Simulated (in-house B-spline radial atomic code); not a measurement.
Ionising Th LXXXVI (Th85+) with different functionals

Computed with an all-electron radial atomic-structure program (B-spline basis): scalar-relativistic (spin-free X2C) Hamiltonian, Fermi nucleus of rms radius 5.7848 fm, spin-polarised at highest spin, spherical fractional occupations for the functionals. The ionisation energy is the difference of two self-consistent energies, [He] 2s2 2p1 → [He] 2s2, without Breit or QED terms; ε is the level of the shell that loses the electron (its least bound occupied spin orbital). There is no spin-orbit coupling in this Hamiltonian.

Hybrids are left out here: with spherical fractional occupations of an open shell their exact exchange keeps a self-interaction that integer-occupation calculations don't have.

```json
{"method": "LDA VWN5", "rung": "LDA", "ΔSCF (eV)": "?", "-ε(2p) (eV)": "?"}
{"method": "BLYP", "rung": "GGA", "ΔSCF (eV)": "27372.9", "-ε(2p) (eV)": "27162.2"}
{"method": "BP86", "rung": "GGA", "ΔSCF (eV)": "27373.5", "-ε(2p) (eV)": "27162.6"}
{"method": "OLYP", "rung": "GGA", "ΔSCF (eV)": "?", "-ε(2p) (eV)": "?"}
{"method": "PBE", "rung": "GGA", "ΔSCF (eV)": "27370.3", "-ε(2p) (eV)": "27159.3"}
{"method": "revTPSS", "rung": "meta-GGA", "ΔSCF (eV)": "27364.5", "-ε(2p) (eV)": "27156.8"}
```

**Question.** What does LDA VWN5 give?

**Answer.** ΔSCF 27359.8 eV, and -ε(2p) = 27149.6 eV.

**Question.** What does OLYP give?

**Answer.** ΔSCF 27368.1 eV, and -ε(2p) = 27162.6 eV.

**Question.** How do they compare with the NIST value?

**Answer.** NIST lists 29970 eV ± 220 (tabulated theory, ground level to ground level). Errors run from -2610.2 to -2596.5 eV. The correlated functionals all miss on the same side by more than they spread, so the cause is common to them (spin-orbit coupling, Breit-QED terms, multiplet and fine-structure energies, or a listed next ion that isn't the cheapest removal here) and closeness doesn't rank the functionals.

Timing: 6 timed runs behind this took 0.06 to 0.3 s of wall time each (median 0.07 s), on one thread (processor not recorded).
